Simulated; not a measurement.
Relaxations of different proposals for one formula. [H6NSi2]−. Multiplicity 1 throughout.

Atoms are numbered as in this geometry, which each start damages in one way:

```xyz
9

Si     1.5407    -0.1994     0.0209
N     -0.0010    -0.2193    -0.6120
Si    -1.5448     0.1685    -0.1180
H      2.4362    -0.9791    -0.8851
H      2.2178     1.1375     0.1510
H      1.7921    -0.7933     1.3769
H     -2.1501    -0.6684     0.9750
H     -2.4673    -0.0086    -1.2774
H     -1.8237     1.5621     0.3687
```
Charge -1, spin multiplicity 1.

A. all coordinates scaled by 0.88
B. bond Si3-H9 stretched by 0.9 A
C. positions of Si1 and N2 exchanged
D. bond Si1-H6 stretched by 0.5 A

Q: Which candidates end with the intended bonds (PBE0-D3(BJ)/def2-TZVPD, restricted)?

A: A, B, D. The others end as: C → lost Si–H, Si–H, Si–H, N–Si; formed Si–Si, N–H, N–H, N–H (bonds: 3 H–N, 3 H–Si, 1 N–Si, 1 Si–Si).

```json
[
 {"": "A", "first stationary point": "minimum", "ΔE (kcal/mol)": "0.0"},
 {"": "B", "first stationary point": "minimum", "ΔE (kcal/mol)": "0.0"},
 {"": "C", "first stationary point": "minimum", "ΔE (kcal/mol)": "69.5"},
 {"": "D", "first stationary point": "minimum", "ΔE (kcal/mol)": "0.0"}
]
```

ΔE is the electronic energy of the final structure above the lowest one found. Bonds are judged by distance (1.2 times the sum of covalent radii, 1.32 for bridging hydrogen, 1.5 where pieces are held stiffly; atoms across a flat four-ring of two O, N, S or halogen bridges, and doubly bridged s-block atoms, are not joined). These are local relaxations, not a global search.
